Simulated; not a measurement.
Abstraction of H: GeH3(CH3) + C4H9 → GeH2(CH3) + C4H10

Species: GeH3(CH3), singlet; C4H9 (1-butyl radical) `[CH2]CCC`, doublet; GeH2(CH3), doublet; C4H10 (butane) `CCCC`, singlet. A radical takes H: the energy is the difference in strength between the Ge–H bond broken and the C–H bond made.

Shapes, held fixed at every level: PBE0-D4/def2-TZVP. Flexible molecules stand in one conformer, not always the lowest. Programs: an electronic-structure code. The zero-point and thermal change to 298 K, harmonic and unscaled (PBE0-D4/def2-TZVP), is +14.1 kJ/mol.

```tsv
level	kind	ΔH(298 K) (kJ/mol)
MP2/def2-SVP	perturbation theory	-73.9
MP2/def2-TZVPP	perturbation theory	-70.2
HF/def2-SVP	Hartree–Fock	-41.3
HF/def2-TZVPP	Hartree–Fock	-40.8
B3LYP-D4/def2-TZVPP	global hybrid	-61.2
BHLYP-D4/def2-TZVPP	global hybrid	-55.5
wB97X-V/def2-TZVPP	range-separated hybrid	-59.3
B2PLYP/def2-TZVPP	double hybrid	-61.9
```

B2PLYP/def2-TZVPP gives ΔH(298 K) = -61.9 kJ/mol; the levels span -73.9 to -40.8. The median of the levels is -60.2. No measured value is set beside it here. Open shells run unrestricted. Relativity is left out for Ge. Outer-core shells of Ge are correlated in most correlated rows, in sets that cover them unevenly.

Timing: 28 timed runs behind this (inputs of 7 to 14 atoms) needed 2.5 s to 3.1 min of wall time each (median 5.8 s), on 2 to 4 threads of Arm Neoverse V1 (where recorded), plus one NVIDIA H100 GPU for one of the runs. Some hosts and some GPUs were shared with other jobs. The program was a development build.
